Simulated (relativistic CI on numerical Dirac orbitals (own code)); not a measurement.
Method of calculation: Dirac-Coulomb-Breit CI, KLI orbitals optimised for each configuration, a model potential for QED, unscaled Slater integrals (own radial code, finite nucleus).

The strongest absorption lines from the ground level of an ion, among the configurations computed and to levels below about 4880 eV (vacuum wavelength in nm, gf): 0.36229 (0.11), 0.58113 (1.2), 0.75261 (2.2), 2.1148 (1.6), 3.7723 (0.05).

**Question.** Which ion is it?
A. Rg75+
B. Rf68+
C. Og80+
D. Og82+

**Answer.** D. Og82+ has 36 electrons and the ground level 4s²4p⁶ ¹S0; the strongest line goes to 4s²4p⁵4d ³D°1. The pattern of lines fixes the number of electrons, and along that sequence the line energies rise steadily with the charge (about as its square where n changes within one kind of shell, about linearly where n is kept but much faster in heavy ions where fine structure, which grows about as Z⁴, sets the gap, and irregularly where shells cross), which fixes Z. Configurations outside the model, such as inner-shell arrays, can give stronger lines. At this charge energies of transitions that change n are usually good to better than 1 %, and those within a shell (Δn = 0) to a few per cent.

LS names give the leading component of a level, which can be under half, so a name can repeat, a term be missing and a line seem to break the LS rules.

Timing: the run behind this took 2.1 s of wall time on one thread of Intel Xeon Platinum 8375C (Ice Lake). The host was shared, so the time is rough.
